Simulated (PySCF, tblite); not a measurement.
Isomers of C6H13NOSi, one GFN2-xTB conformer each. Single-point energies are computed at PBE0/pcSseg-1 (PySCF, gas phase, no added dispersion term), electronic only.

Question: Rank them by PBE0/pcSseg-1 energy, lowest first (kcal/mol).
A. `[CH3:1][NH:2][C:3](=[O:4])[C@@H:5]([CH3:6])/[CH:7]=[CH:8]/[SiH3:9]` with C1–N2–C3–O4 -1°, N2–C3–C5–C6 180°, C3–C5–C7–C8 108°
B. `[H]/[N:5]=[CH:4]/[C@@H:3]([SiH2:2][CH3:1])[O:6][CH:7]1[CH2:8][CH2:9]1` with C1–Si2–C3–C4 -173°, Si2–C3–C4–N5 90°, Si2–C3–O6–C7 -160°, C3–O6–C7–C8 152°
C. `[CH3:1][N:2]([CH3:3])[C:4](=[O:5])[CH2:6]/[CH:7]=[CH:8]\[SiH3:9]` with C1–N2–C4–O5 5°, N2–C4–C6–C7 -75°, C4–C6–C7–C8 141°
D. `[CH3:1]/[CH:2]=[N:3]\[Si@H:4]([CH3:5])[CH2:6][C:7]([CH3:8])=[O:9]` with C2–N3–Si4–C5 -159°, N3–Si4–C6–C7 -4°, Si4–C6–C7–C8 93°

Answer: D (0.0), A (15.5), C (25.2), B (52.1).

As drawn, the lowest has a C=O bond, which the highest lacks; the highest has a three-membered ring and an N–H bond, which the lowest lacks. GFN2-xTB itself gives, in the same order: 0.0, 4.7, 4.0, 38.0. Both levels put the same isomer lowest; measured from each level's own lowest isomer, the values differ by up to 21.2 kcal/mol (CN(C)C(=O)C/C=C\[SiH3]: 4.0 against 25.2).

Which frontier levels, dipoles and rotational constants go with these structures?

```json
{"SMILES": "C/C=N\\[Si@H](C)CC(C)=O", "HOMO (eV, PBE0/pcSseg-1)": "-6.80", "LUMO (eV)": "-0.64", "dipole (D)": "1.30", "A, B, C (MHz)": "1400, 1326, 861.0"}
{"SMILES": "CNC(=O)[C@@H](C)/C=C/[SiH3]", "HOMO (eV, PBE0/pcSseg-1)": "-7.13", "LUMO (eV)": "-0.53", "dipole (D)": "2.93", "A, B, C (MHz)": "1923, 703.3, 545.0"}
{"SMILES": "CN(C)C(=O)C/C=C\\[SiH3]", "HOMO (eV, PBE0/pcSseg-1)": "-6.96", "LUMO (eV)": "-0.67", "dipole (D)": "3.32", "A, B, C (MHz)": "2612, 690.3, 601.8"}
{"SMILES": "[H]/N=C/[C@H](OC1CC1)[SiH2]C", "HOMO (eV, PBE0/pcSseg-1)": "-7.18", "LUMO (eV)": "-0.25", "dipole (D)": "1.14", "A, B, C (MHz)": "1554, 999.2, 682.3"}
```

What happens when harmonic zero-point energies from GFN2-xTB frequencies are added?

| SMILES | ZPE (kcal/mol) | electronic (kcal/mol) | with ZPE (kcal/mol) |
| --- | --- | --- | --- |
| C/C=N\[Si@H](C)CC(C)=O | 110.8 | 0.0 | 0.0 |
| CNC(=O)[C@@H](C)/C=C/[SiH3] | 108.8 | 15.5 | 13.5 |
| CN(C)C(=O)C/C=C\[SiH3] | 109.0 | 25.2 | 23.4 |
| [H]/N=C/[C@H](OC1CC1)[SiH2]C | 109.8 | 52.1 | 51.1 |

The zero-point energies span 2.0 kcal/mol. The order is unchanged.

Wall-clock times with 22 atoms in the input: PBE0/pcSseg-1 NMR shielding in PySCF (4 runs), 54 to 91 s each. They ran on one thread of Arm Neoverse N1 or Arm Neoverse V1. The hosts were shared with other jobs, which can slow a run.
